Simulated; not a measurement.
Harmonic frequencies (cm⁻¹) at PBE0-D4/def2-TZVP from the program: 28, 77, 126, 274, 305, 390, 515, 544, 576, 728, 728, 815, 866, 949, 956, 981, 1068, 1262, 1462, 2205, 2250, 2252, 2718, 3910.

Each molecule was computed in one conformer, which needn't be the lowest.

(1) Which molecule is it?
A. `OB(O)S[SiH3]`
B. `OB(S)O[SiH3]`
C. `BO[SiH](O)S`
D. `NB(F)O[SiH3]`

Results:

(1) B.

Wall times of runs on species here: PBE0-D4/def2-TZVP vibrational analysis (4 runs), 46 s to 2.2 min each. They ran on 4 threads of various AMD EPYC, Arm Neoverse and Intel Xeon processors. Shared hosts; development build.
